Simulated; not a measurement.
Values are calculated unless marked as measured or tabulated.
Cm, configuration [Rn] 5f7 7s2 6f1 (not the ground configuration).

Level of theory: non-relativistic Kohn-Sham, PBEsol, spin-polarised, spherical densities, point nucleus; open shells are filled with parallel spins first (spin-orbit coupling, left out, can overturn this in heavy ions); relativity is left out, which matters for an element this heavy (a radial shooting solver on a logarithmic mesh with Libxc functionals).

Energy parts (hartree):
| part | energy |
|---|---|
| total | -28391.4931 |
| kinetic | 28385.5521 |
| electron-nucleus | -67331.8555 |
| Hartree | 11015.9916 |
| exchange-correlation | -461.1814 |

Orbitals (lengths in bohr, moments of r in powers of bohr; r(max) is where P^2 peaks):
orbital	occ.	eigenvalue (hartree)	<r^4>	r(max)
1s up	1	-4032.397	2.762e-07	0.01046
1s down	1	-4032.397	2.762e-07	0.01046
2s up	1	-705.7387	0.00004292	0.05652
2s down	1	-705.7349	0.00004291	0.05652
2p up	3	-683.8729	0.00002653	0.04371
2p down	3	-683.8707	0.00002652	0.04371
3s up	1	-180.5687	0.001362	0.1524
3s down	1	-180.5252	0.001362	0.1524
3p up	3	-169.7602	0.001176	0.1426
3p down	3	-169.7201	0.001176	0.1426
3d up	5	-149.5454	0.0007435	0.1109
3d down	5	-149.5155	0.0007433	0.1109
4s up	1	-46.75537	0.02556	0.3305
4s down	1	-46.73633	0.02553	0.3305
4p up	3	-41.69092	0.02604	0.3267
4p down	3	-41.67076	0.02600	0.3268
4d up	5	-32.22283	0.02644	0.3135
4d down	5	-32.19929	0.02638	0.3135
4f up	7	-19.04275	0.02536	0.2635
4f down	7	-19.00747	0.02526	0.2636
5s up	1	-10.51668	0.4311	0.6721
5s down	1	-10.36956	0.4271	0.6707
5p up	3	-8.50219	0.5146	0.6903
5p down	3	-8.34883	0.5099	0.6887
5d up	5	-4.95019	0.8094	0.7350
5d down	5	-4.78547	0.8068	0.7327
5f up	7	-0.84576	4.039	0.8767
5f down	0	-0.68616	4.863	0.8746
6s up	1	-1.73053	10.57	1.428
6s down	1	-1.62595	11.46	1.445
6p up	3	-1.15430	17.17	1.556
6p down	3	-1.07198	19.13	1.583
6f up	1	-0.01651	104300	15.37
7s up	1	-0.27196	434.7	3.554
7s down	1	-0.26132	475.0	3.636

The highest occupied level is 6f up at -0.449 eV. The configuration is held as typed, so some empty levels lie below it. Summed over all electrons, <r^2> = 361.0 bohr^2, which gives a Langevin (diamagnetic) susceptibility term of -286 x 10^-6 cm^3/mol. Virial ratio -V/T = 2.00021. Spin moment in Bohr magnetons: 8. The spin density at the nucleus is 0.590 e/bohr^3 (1s 0.005, 2s -0.507, 3s -1.037, 4s -0.050, 5s -4.497, 6s 6.071, 7s 0.605). The electron density at the nucleus is 6.392e+05 e/bohr^3. The density falls to 0.001 e/bohr^3 at r = 5.19 bohr.

Run time: the run behind this took 0.34 s of wall time on one thread of Intel Xeon Platinum 8375C. The host was shared with other jobs.
